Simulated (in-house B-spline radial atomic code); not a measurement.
Whole-atom quantities along the 9-electron series, configuration [He] 2s2 2p5. Breit and QED terms are first order and not part of the total energy; the density at the nucleus is averaged over the nuclear charge. Computed with a B-spline radial code for spherical atoms: Dirac-Hartree-Fock, average of the configuration, finite nuclei.

| ion | Z | E/Z² (Eh) | Σ<r²> (bohr²) | n(0)/Z³ (bohr⁻³) | Lamb diamagnetic shielding (ppm) | repulsion over attraction | Breit energy (eV) | self-energy (eV) | vacuum polarisation (eV) | Dirac less non-relativistic energy (Eh) |
| --- | --- | --- | --- | --- | --- | --- | --- | --- | --- | --- |
| At76+ | 85 | -1.9811 | 0.02975 | 4.9049 | 6832.61 | 0.020332 | 500.81 | 622.38 | -134.42 | -1362.03 |
| Rn77+ | 86 | -1.9878 | 0.028876 | 5.0655 | 6959.13 | 0.020047 | 520.91 | 652.45 | -142.97 | -1436.59 |
| Fr78+ | 87 | -1.9946 | 0.028032 | 5.3002 | 7088.67 | 0.019766 | 541.68 | 683.8 | -152.2 | -1514.95 |
| Ra79+ | 88 | -2.0016 | 0.027218 | 5.5379 | 7220.75 | 0.019491 | 563.09 | 716.53 | -161.98 | -1596.85 |
| Ac80+ | 89 | -2.0087 | 0.026432 | 5.8303 | 7355.96 | 0.019218 | 585.2 | 750.67 | -172.47 | -1682.75 |
| Th81+ | 90 | -2.0159 | 0.025674 | 6.0479 | 7493.25 | 0.018953 | 607.94 | 786.31 | -183.39 | -1772.03 |
| Pa82+ | 91 | ? | ? | ? | ? | ? | ? | ? | ? | ? |
| U83+ | 92 | -2.0308 | 0.024233 | 6.6117 | 7777.73 | 0.018432 | 655.63 | 862.38 | -207.57 | -1963.45 |
| Np84+ | 93 | -2.0385 | 0.023548 | 7.022 | 7925.89 | 0.018176 | 680.68 | 903.02 | -221.13 | -2066.4 |
| Pu85+ | 94 | -2.0463 | 0.022886 | 7.2666 | 8075.65 | 0.017927 | 706.38 | 945.52 | -234.99 | -2172.73 |
| Am86+ | 95 | ? | ? | ? | ? | ? | ? | ? | ? | ? |
| Cm87+ | 96 | -2.0625 | 0.021625 | 8.1041 | 8389.27 | 0.017434 | 760.45 | 1036.31 | -266.4 | -2402.01 |
| Bk88+ | 97 | ? | ? | ? | ? | ? | ? | ? | ? | ? |
| Cf89+ | 98 | -2.0795 | 0.020443 | 8.9598 | 8718.22 | 0.016956 | 817.92 | 1135.29 | -301.78 | -2651.78 |
| Es90+ | 99 | -2.0883 | 0.01988 | 9.4369 | 8889.38 | 0.016722 | 848.05 | 1188.05 | -321.27 | -2785.19 |
| Fm91+ | 100 | -2.0972 | 0.019334 | 9.913 | 9064.87 | 0.016491 | 879.11 | 1243.19 | -341.94 | -2924.35 |
| Md92+ | 101 | -2.1064 | 0.018804 | 10.453 | 9245.68 | 0.016262 | 911.2 | 1300.85 | -364.12 | -3070.01 |
| No93+ | 102 | -2.1158 | 0.018291 | 11.03 | 9431.74 | 0.016035 | 944.34 | 1361.21 | -387.82 | -3222.21 |

**Question.** Fill in the row of Pa82+.

**Answer.** E/Z² (Eh): -2.0233; Σ<r²> (bohr²): 0.02494; n(0)/Z³ (bohr⁻³): 6.3961; Lamb diamagnetic shielding (ppm): 7634.62; repulsion over attraction: 0.018689; Breit energy (eV): 631.47; self-energy (eV): 823.52; vacuum polarisation (eV): -195.32; Dirac less non-relativistic energy (Eh): -1866.09.

**Question.** Fill in the row of Am86+.

**Answer.** E/Z² (Eh): -2.0543; Σ<r²> (bohr²): 0.022246; n(0)/Z³ (bohr⁻³): 7.631; Lamb diamagnetic shielding (ppm): 8230.07; repulsion over attraction: 0.01768; Breit energy (eV): 732.96; self-energy (eV): 989.92; vacuum polarisation (eV): -250.06; Dirac less non-relativistic energy (Eh): -2284.54.

**Question.** Fill in the row of Bk88+.

**Answer.** E/Z² (Eh): -2.0709; Σ<r²> (bohr²): 0.021025; n(0)/Z³ (bohr⁻³): 8.5321; Lamb diamagnetic shielding (ppm): 8551.77; repulsion over attraction: 0.017194; Breit energy (eV): 788.75; self-energy (eV): 1084.74; vacuum polarisation (eV): -283.57; Dirac less non-relativistic energy (Eh): -2524.25.

**Question.** With what power of Z does the column «Dirac less non-relativistic energy (Eh)» change over this range?

**Answer.** A fit of the logarithm of its size against log Z from Z = 85 to 102 has slope 4.72. An unscreened hydrogenic electron would give 4 at low Z; screening and relativity both raise the apparent power.

Run times: 36 timed runs behind this took 0.02 to 0.7 s of wall time each (median 0.14 s), on one thread (processor not recorded).
